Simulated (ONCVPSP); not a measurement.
**Building the ONCV potential for Se (PBE, scalar-relativistic).**

- Element: selenium
- Generator: ONCVPSP 4.0.1
- Type: optimised norm-conserving Vanderbilt (ONCV)
- Functional: PBE
- Relativity: scalar-relativistic
- Frozen core: [Ar] 3d10
- Valence charge: 6
- Reference configuration: 4s2 4p4
- Partial waves: 4s: rc 1.30 bohr, ncon 4, nbas 7, qcut 5.1 1/bohr, 3 projectors, debl 1.1 Ha; 4p: rc 1.45 bohr, ncon 4, nbas 8, qcut 5.5 1/bohr, 1 projector
- Local potential: polynomial inside 0.90 bohr (lpopt 5, dvloc0 3 Ha)
- Core correction: none

All-electron outer shells of the reference configuration (PBE, scalar-relativistic, ld1.x):

```tsv
shell	level (eV)	outermost node (bohr)	outermost maximum (bohr)
3p	-152.98	0.21	0.50
3d	-53.12	–	0.45
4s	-17.29	0.70	1.51
4p	-6.51	0.74	1.82
```

Estimate the cutoffs (Ha) at which the residual kinetic energy of the hardest occupied pseudo-wave falls to 1 and 0.1 mHa per electron.

26 Ha and 70 Ha.

Does the potential have ghost states?

Ghosts flagged at negative energy: s at -218.5 eV; GHOST(+) flags only above 600 eV. A true bound ghost makes a file unfit for plane-wave use.

Which valence shell sets the plane-wave cutoff?

4s: 26 Ha for 1 mHa per electron, against 10 Ha for 4p.

Tests: 4s2 4p3; 4s2 4p2; 4s2 4p1; 4s1 4p4. Which has the largest error in its energy relative to the reference configuration, and how large is it?

4s2 4p1, with -40 meV (all-electron minus pseudo) on +62.06 eV.

Cost: the ONCVPSP run behind this took 3.3 s (wall time) on one thread (processor not recorded).
